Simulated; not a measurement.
Species: Fm9+. Configuration: [Rn] 5f5 (the NIST ground configuration). All-electron calculation, Dirac Kohn-Sham, PBE, spin-unpolarised, spherical densities, point nucleus; open shells are shared between the two j in proportion to 2j + 1. Program: a radial shooting solver on a logarithmic mesh with Libxc functionals.

Normalised radial functions P(r) = r R(r) (large component), r in bohr:

```
   r/bohr * 5f7/2 (the largest magnitude, 1.16, reaches the edge; | marks zero)
0.0005785                             *
0.0007715                             *
 0.001029                             *
 0.001373                             *
 0.001831                             *
 0.002422                             *
  0.00323                             *
 0.004309                             *
 0.005747                             *
 0.007665                             *
  0.01022                             *
  0.01363                             *
  0.01819                             *
  0.02426                             *
  0.03235                             *
  0.04315                             |*
  0.05709                             | *
  0.07614                             |   *
   0.1016                             |      *
   0.1355                             |          *
   0.1807                             |             *
    0.241                             |             *
   0.3214                             |     *
   0.4286                      *      |
   0.5717        *                    |
   0.7625  *                          |
    1.009     *                       |
    1.346              *              |
    1.795                       *     |
    2.394                           * |
    3.193                             *
    4.258                             *
```

5f7/2: eigenvalue -149.59 eV, 1 radial node at r = 0.370 bohr, <r> = 0.909 bohr, 90 % of the charge inside 1.36 bohr.

Timing: the run behind this took 0.23 s (wall time) on one thread (processor not recorded).
